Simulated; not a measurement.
Compare A (`Cc1cccc(C)n1`) with its isomer B (`Cc1cccnc1C`).

Computed with an electronic-structure code on PBE0-D4/def2-TZVP structures; ΔE is electronic, products minus reactants. CBS: MP2 limit from def2 TZ/QZ plus the TZ coupled-cluster correction, frozen cores. DFT in def2-TZVPP. B3LYP here is the variant with VWN-RPA as its local correlation; programs differ in this.

A:

```xyz
17

C     1.699   -0.559    1.907
C     0.771    0.008    0.878
C     0.595    1.382    0.750
C    -0.275    1.855   -0.216
C    -0.941    0.949   -1.020
C    -0.711   -0.411   -0.831
C    -1.404   -1.435   -1.675
N     0.128   -0.863    0.100
H     2.717   -0.183    1.768
H     1.711   -1.645    1.833
H     1.385   -0.277    2.916
H     1.134    2.063    1.398
H    -0.433    2.921   -0.339
H    -1.630    1.283   -1.787
H    -1.099   -2.433   -1.365
H    -2.490   -1.351   -1.583
H    -1.158   -1.303   -2.733
```

B:

```xyz
17

C     0.547    1.106    1.544
C    -0.053    0.527    0.303
C    -0.969    1.238   -0.455
C    -1.507    0.673   -1.600
C    -1.099   -0.602   -1.946
N    -0.222   -1.304   -1.237
C     0.293   -0.760   -0.138
C     1.275   -1.592    0.624
H     0.325    0.491    2.422
H     0.165    2.110    1.732
H     1.637    1.168    1.472
H    -1.261    2.237   -0.146
H    -2.225    1.209   -2.209
H    -1.493   -1.087   -2.835
H     1.407   -2.548    0.121
H     2.246   -1.093    0.700
H     0.933   -1.774    1.648
```

(1) Which is lower in electronic energy at CCSD(T)/CBS, and by how much? (Best estimate.)

(2) Give E(B) − E(A) in kcal/mol with MP2/def2-TZVPP, BLYP-D4, HF/def2-TZVPP, B3LYP-D4, LDA (SPW92), B3LYP, r2SCAN-D4. (Best estimate.)

Largest T1 diagnostic: 0.012.

## Answers

(1) The program gave: A, by 1.1 kcal/mol.

(2) The program gave: MP2/def2-TZVPP 0.5, BLYP-D4 1.2, HF/def2-TZVPP 2.7, B3LYP-D4 1.3, LDA (SPW92) 0.8, B3LYP 1.9, r2SCAN-D4 1.3. None reverses the order clearly.

Leaving LDA and LC-ωPBE aside and taking each functional with its dispersion term where it has one, the values, not all of them listed here, spread over 0.5 kcal/mol, from revPBE-D4 to B2PLYP. LDA lies −0.7 kcal/mol from PBE without D4. In def2-TZVPP, CCSD(T) changes the Hartree–Fock value by −1.6 kcal/mol (the triples alone add −0.2 kcal/mol) and MP2 changes it by −2.2 kcal/mol.

Wall-clock times of runs on species here (17 atoms): revPBE-D4/def2-TZVPP single point (2 runs), 2.9 to 5.5 s each; PBE-D4/def2-TZVPP single point (2 runs), 3.7 to 6 s each; B3LYP-D4/def2-TZVPP single point (2 runs), 4.4 to 6 s each; LC-wPBE/def2-TZVPP single point (2 runs), 3.9 to 7 s each; r2SCAN-D4/def2-TZVPP single point (2 runs), 4 to 8 s each; PBE0-D4/def2-TZVP relaxation (2 runs), 17 to 19 s each. They ran on one NVIDIA H100 GPU, with 2 threads of AMD EPYC 7R13. The hosts and some GPUs were shared with other jobs. The program was a development build.
